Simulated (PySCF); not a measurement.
## Excitation energy of Ra by level of theory

Ra [Rn] 7s2 (1S) → Ra [Rn] 7s1 7p1 (3P), as a difference of total energies. All numbers are calculated (PySCF 2.14, the spin-free X2C one-electron Hamiltonian (Gaussian nucleus), in aug-cc-pwCVTZ-X2C (12s11p9d5f, 125 functions)). Correlated levels: valence and next inner shell: [Xe] 4f14 5d10 frozen. The calculations carry no spin-orbit coupling.

```json
{"method": "UHF", "excitation energy (eV)": "1.093"}
{"method": "MP2 (valence and next inner shell)", "excitation energy (eV)": "1.878"}
{"method": "SCS-MP2 (valence and next inner shell)", "excitation energy (eV)": "1.909"}
{"method": "CCSD (valence and next inner shell)", "excitation energy (eV)": "1.802"}
{"method": "CCSD(T) (valence and next inner shell)", "excitation energy (eV)": "1.878"}
```

Problem. How much does correlation contribute at CCSD(T) (valence and next inner shell)?

Solution. 1.878 − (1.093) = 0.785 eV, measured against UHF.

Errors of the correlated levels include the incompleteness of this basis and the frozen core.

For comparison: 1.908 eV (measured; NIST levels, between the centres of gravity of the two terms).
